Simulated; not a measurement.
All-electron atom: the mendelevium ion Md95+ in [He] 2s2 2p2 (the NIST ground configuration). All-electron calculation, scalar-relativistic Kohn-Sham, PBE, spin-polarised, spherical densities, point nucleus; open shells are filled with parallel spins first (spin-orbit coupling, left out, can overturn this in heavy ions). Program: a radial shooting solver on a logarithmic mesh with Libxc functionals.

Radial electron density D(r) = 4 pi r^2 rho(r):

```
   r/bohr * D(r) (the largest magnitude, 143, reaches the edge; | marks zero)
0.0006118 |       *
0.0007593 |         *
0.0009349 |            *
 0.001151 |               *
 0.001417 |                    *
 0.001759 |                         *
 0.002165 |                              *
 0.002666 |                                    *
 0.003309 |                                          *
 0.004074 |                                                *
 0.005016 |                                                    *
 0.006176 |                                                      *
 0.007665 |                                                     *
 0.009437 |                                                 *
  0.01162 |                                          *
  0.01442 |                                  *
  0.01775 |                             *
  0.02186 |                           *
  0.02691 |                             *
   0.0334 |                                *
  0.04113 |                                *
  0.05063 |                          *
  0.06284 |                *
  0.07737 |       *
  0.09526 |  *
   0.1173 |*
   0.1456 *
   0.1792 *
   0.2207 *
```

D(r) has 2 maxima, at r = 0.00643, 0.0371 bohr, and minima at 0.0215 bohr, inside which lie 2.13 electrons.

Run time: the calculation behind this needed 0.1 s of wall time on one thread (processor not recorded).
